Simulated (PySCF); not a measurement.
CS2, charge +1, doublet, geometry from GFN2-xTB (a state made from the parent by changing its charge; the spin is typed, not shown lowest).

The PySCF input:
```python
from pyscf import gto, scf, dft

mol = gto.M(
    atom='''
S    -0.000000   -0.000000   -1.559634
C     0.000000    0.000000    0.000000
S     0.000000    0.000000    1.559634
''',
    basis='aug-cc-pvdz',
    charge=1,
    spin=1,
    verbose=3,
)

mf = dft.UKS(mol)
mf.xc = 'blyp'
mf.disp = 'd3bjm'
mf.kernel()
```

Task: Estimate the number of basis functions that BLYP-D3BJM/aug-cc-pVDZ (PySCF) returns for this input.

Result: 77

Task: Give the Mulliken (on the basis functions themselves) charges in atom order at the level BLYP-D3BJM/aug-cc-pVDZ.

Result: S1 0.58, C2 -0.17, S3 0.58

These values belong to the state on which the SCF converged, which isn't shown to be the lowest.
